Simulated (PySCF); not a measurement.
Species: (Me2Al-mu-NHMe)2, C6H20Al2N2.
Bonds: Al1–C2, Al1–C3, Al1–N4, Al1–N9, N4–C5, N4–Al6, Al6–C7, Al6–C8, Al6–N9, N9–C10. Hydrogens: H11, H12, H13 on C2; H14, H15, H16 on C3; H17 on N4; H18, H19, H20 on C5; H21, H22, H23 on C7; H24, H25, H26 on C8; H27 on N9; H28, H29, H30 on C10.

The closed-shell ground state was solved at several levels (PySCF, density fitting, gas phase, non-relativistic). Geometry: PBE0-D3(BJ)/def2-SVP, one conformer, isolated molecule.

| level | basis functions | HOMO (eV) | LUMO (eV) | gap (eV) | dipole (D) |
| --- | --- | --- | --- | --- | --- |
| PBE/pcSseg-1 (pcSseg-2 on Al) | 322 | -5.85 | -0.30 | 5.55 | 0.11 |
| B3LYP/pcSseg-1 (pcSseg-2 on Al) | 322 | -6.95 | 0.18 | 7.13 | 0.10 |
| B3LYP/def2-SVPD | 368 | -6.98 | -0.39 | 6.59 | 0.18 |

Q: Estimate the row for PBE0/pcSseg-1 (pcSseg-2 on Al), a basis of 322 functions; the other rows only guide the guess.

A: HOMO -7.17 eV, LUMO 0.47 eV, gap 7.64 eV, dipole 0.09 D.

Q: Over all these levels, which gives the widest orbital gap and which the narrowest?

A: PBE0/pcSseg-1 (pcSseg-2 on Al) (global hybrid, 25 % exact exchange) has the widest, 7.64 eV, and PBE/pcSseg-1 (pcSseg-2 on Al) (GGA) the narrowest, 5.55 eV. The two share the basis. From the narrowest to the widest the HOMO moves by -1.32 eV and the LUMO by +0.77 eV.

Q: In the pcSseg-1 (pcSseg-2 on Al) basis, how does the gap go with the fixed share of exact exchange?

A: PBE (0 %) 5.55 eV; B3LYP (20 %) 7.13 eV; PBE0 (25 %) 7.64 eV. Each rise in the share widens the gap here.

Q: How far do the dipole and the HOMO energy spread over the levels?

A: The dipole runs from 0.09 to 0.18 D (mean 0.12 D) and the HOMO from -7.17 to -5.85 eV.

Wall-clock times with 30 atoms in the input: B3LYP/pcSseg-1 Al:pcSseg-2 NMR shielding, 65 s; PBE0/pcSseg-1 Al:pcSseg-2 NMR shielding, 89 s; PBE/pcSseg-1 Al:pcSseg-2 NMR shielding, 90 s; TDDFT B3LYP/def2-SVPD, 2.3 min. They ran on 2 threads of AMD EPYC 7R43. Each time covers all that its run computed. The hosts were shared with other jobs, which can slow a run.
